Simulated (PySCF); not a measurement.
## NQR parameters of SMILES [CH3][AlH-]([CH3])[AsH3+], C2H10AlAs

Geometry:
```tsv
atom	x (Å)	y (Å)	z (Å)
C1	-1.509	-1.385	-0.145
Al2	-0.504	0.229	-0.680
C3	-0.624	1.871	0.417
As4	1.949	-0.514	0.065
H5	-1.154	-2.301	-0.647
H6	-2.573	-1.271	-0.420
H7	-1.484	-1.565	0.943
H8	-0.085	0.386	-2.225
H9	-1.556	2.413	0.178
H10	0.201	2.578	0.229
H11	-0.650	1.662	1.499
H12	2.597	-1.739	-0.538
H13	2.291	-0.818	1.507
H14	3.094	0.440	-0.190
```

[PySCF integrals, density fitting: field gradients with picture change; PBE0/pcJ-1 (dyall-v2z on As, pcJ-1 with s functions decontracted on Al), two-component X2C with spin–orbit coupling (screened-nuclear two-electron part), no solvent, Gaussian nuclear model, PBE0-D3(BJ)/def2-SVP geometry]

Quadrupole moments (barn): 75As 0.314, 27Al 0.1466.

(1) Give Vzz, the asymmetry η and eQq/h.

(2) Where would the pure NQR of 75As at As4 lie?

(3) What do the heavy atoms' gradients become without picture change, and without relativity?

Answers

(1) 
```tsv
nucleus	atoms	Vzz (au)	η	eQq/h (MHz)
75As	As4	-2.210	0.01	-163.1
27Al	Al2	1.103	0.12	38.0
```

(2) I = 3/2: ν = ½|eQq/h|(1 + η²/3)^½ = 82 MHz, an estimate for the free molecule; solids mostly lie some per cent lower.

(3) 
| atoms | with picture change | without | non-relativistic |
| --- | --- | --- | --- |
| As4 | -2.210 | -2.277 | -2.173 |

Vzz in au. Without picture change the untransformed operator acts on decoupled orbitals, whose amplitude near the nucleus is too large.

Of two timed runs behind this (inputs of 14 atoms), the shorter took 81 s of wall time and the longer 4.3 min, on one thread of Arm Neoverse N1. The hosts were shared, so the times are rough.
